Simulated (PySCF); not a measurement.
A series of related molecules.

All values: PBE0/pcSseg-1 (PySCF) at GFN2-xTB geometries, gas phase, one conformer each.

(1) Rank by the lowest Hirshfeld charge on any atom, highest value first.
A. `CCCOC(C)C`
B. `CCCN1CCCC1`
C. `CCCS(=O)(=O)C(F)(F)F`
D. `CCCS(C)(=O)=O`
E. `CCCO[SiH3]`

(2) Rank by dipole moment, lowest first.
A. `[CH3:1][CH2:2][CH2:3][S:4](=[O:5])(=[O:6])[C:7]([F:8])([F:9])[F:10]` with C1–C2–C3–S4 -66°, C2–C3–S4–O5 93°
B. `[CH3:1][CH2:2][CH2:3][S:4]([CH3:5])(=[O:6])=[O:7]` with C1–C2–C3–S4 73°, C2–C3–S4–C5 167°
C. `[CH3:1][CH2:2][CH2:3][N:4]1[CH2:5][CH2:6][CH2:7][CH2:8]1` with C1–C2–C3–N4 173°, C2–C3–N4–C5 68°, C3–N4–C5–C6 148°, N4–C5–C6–C7 6°, C5–C6–C7–C8 -29°, C6–C7–C8–N4 42°
D. `[CH3:1][CH2:2][CH2:3][O:4][CH:5]([CH3:6])[CH3:7]` with C1–C2–C3–O4 -179°, C2–C3–O4–C5 168°, C3–O4–C5–C6 73°
E. `[CH3:1][CH2:2][CH2:3][C:4]([F:5])=[C:6]([F:7])[F:8]` with C1–C2–C3–C4 -178°, C2–C3–C4–F5 71°

(3) Rank by the highest IAO charge on any atom, highest value first.
A. `CCCS(=O)(=O)C(F)(F)F`
B. `CCCO[SiH3]`
C. `N1(CCC)CCCC1`
D. `CCCC(F)=C(F)F`
E. `CCCS(C)(=O)=O`

Answers

(1) B (-0.117 e), A (-0.134 e), E (-0.222 e), C (-0.295 e), D (-0.321 e).

(2) C (0.58 D), D (1.12 D), E (2.11 D), A (3.93 D), B (4.37 D).

(3) E (+1.984 e), A (+1.942 e), B (+0.877 e), D (+0.489 e), C (+0.142 e).

All values together:

```csv
SMILES,formula,μ (D),HOMO (eV),LUMO (eV),lowest IAO charge (e),highest IAO charge (e),lowest Hirshfeld charge (e),highest Hirshfeld charge (e)
CCCO[SiH3],C3H10OSi,1.06,-8.01,0.51,-0.644 (O),+0.877 (Si),-0.222 (O),+0.379 (Si)
CCCOC(C)C,C6H14O,1.12,-7.21,1.52,-0.439 (C),+0.148 (H),-0.134 (O),+0.051 (C)
CCCC(F)=C(F)F,C5H7F3,2.11,-7.18,0.73,-0.418 (C),+0.489 (C),-0.115 (C),+0.137 (C)
CCCS(C)(=O)=O,C4H10O2S,4.37,-8.14,0.91,-0.901 (O),+1.984 (S),-0.321 (O),+0.528 (S)
CCCN1CCCC1,C7H15N,0.58,-5.91,1.42,-0.418 (C),+0.142 (H),-0.117 (C),+0.041 (H)
CCCS(=O)(=O)C(F)(F)F,C4H7F3O2S,3.93,-8.86,0.24,-0.866 (O),+1.942 (S),-0.295 (O),+0.497 (S)
```

Conformers: `[CH3:1][CH2:2][CH2:3][O:4][SiH3:5]` with C1–C2–C3–O4 180°, C2–C3–O4–Si5 180°; `[CH3:1][CH2:2][CH2:3][O:4][CH:5]([CH3:6])[CH3:7]` with C1–C2–C3–O4 -179°, C2–C3–O4–C5 168°, C3–O4–C5–C6 73°; `[CH3:1][CH2:2][CH2:3][C:4]([F:5])=[C:6]([F:7])[F:8]` with C1–C2–C3–C4 -178°, C2–C3–C4–F5 71°; `[CH3:1][CH2:2][CH2:3][S:4]([CH3:5])(=[O:6])=[O:7]` with C1–C2–C3–S4 73°, C2–C3–S4–C5 167°; `[CH3:1][CH2:2][CH2:3][N:4]1[CH2:5][CH2:6][CH2:7][CH2:8]1` with C1–C2–C3–N4 173°, C2–C3–N4–C5 68°, C3–N4–C5–C6 148°, N4–C5–C6–C7 6°, C5–C6–C7–C8 -29°, C6–C7–C8–N4 42°; `[CH3:1][CH2:2][CH2:3][S:4](=[O:5])(=[O:6])[C:7]([F:8])([F:9])[F:10]` with C1–C2–C3–S4 -66°, C2–C3–S4–O5 93°.

Run times: 6 timed runs behind this (PBE0/pcSseg-1 NMR shielding; inputs of 15 to 23 atoms) took 13 to 41 s of wall time each (median 37 s), on one thread of Arm Neoverse V1 or Intel Xeon Platinum 8581C. The hosts were shared with other jobs, which can slow a run.
